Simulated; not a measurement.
Computed with an electronic-structure code on PBE0-D4/def2-TZVP structures; ΔE is electronic, products minus reactants. CCSD(T)/CBS is the MP2 limit (def2-TZVPP, def2-QZVPP) plus CCSD(T) − MP2 in def2-TZVPP, frozen cores. This one scheme is used for every species. Functionals use def2-TZVPP. B3LYP here is the variant with VWN-RPA as its local correlation; programs differ in this. def2 core potentials past Kr. For Sn outer-core shells are correlated without core-valence functions, which leaves a few kJ/mol of doubt a bond. Each species was taken in one conformer, which may not be the lowest.

Consider the ligand exchange at the Si–Cl bond: `[CH3][SnH2][SiH2]Cl` + NH₃ → `[CH3][SnH2][SiH2]N` + HCl.

| level | ΔE (kJ/mol) | difference from CCSD(T)/CBS |
| --- | --- | --- |
| PBE-D4 | 58.8 | 0.6 |
| r2SCAN-D4 | 58.4 | 0.2 |
| B3LYP-D4 | 56.6 | -1.6 |
| ωB97X-V | 58.2 | 0.0 |
| ωB97M-V | 58.2 | 0.0 |
| B2PLYP | 56.4 | -1.8 |
| r2SCAN | 58.5 | 0.3 |
| HF/def2-TZVPP | 59.0 | 0.8 |
| MP2/def2-TZVPP | 57.5 | -0.7 |
| SCS-MP2/def2-TZVPP | 56.0 | -2.2 |
| CCSD/def2-TZVPP | 54.3 | -3.9 |
| CCSD(T)/def2-TZVPP | 54.6 | -3.6 |
| MP2/def2-QZVPP | 59.4 | 1.2 |
| SCS-MP2/def2-QZVPP | 57.9 | -0.3 |
| HF/CBS(def2) | 58.4 | 0.2 |
| CCSD/CBS(def2) | 58.0 | -0.2 |
| CCSD(T)/CBS | 58.2 | 0 |

Largest T1 diagnostic among the species: 0.012.

CCSD(T)/CBS has its own doubt, a few kJ/mol and more with outer-core shells, so smaller differences from it don't rank the levels.

Wall-clock times of runs on species here (2 to 13 atoms): B97M-V/def2-TZVPP single point (2 runs), 0.7 to 1.2 s each on 2 threads; CCSD(T)/def2-TZVPP single point (4 runs), 0.25 s to 6.3 min each on 2 to 4 threads. They ran on AMD EPYC 7R13 or Arm Neoverse V1 (where recorded). Some hosts were shared, and the program was a development build.
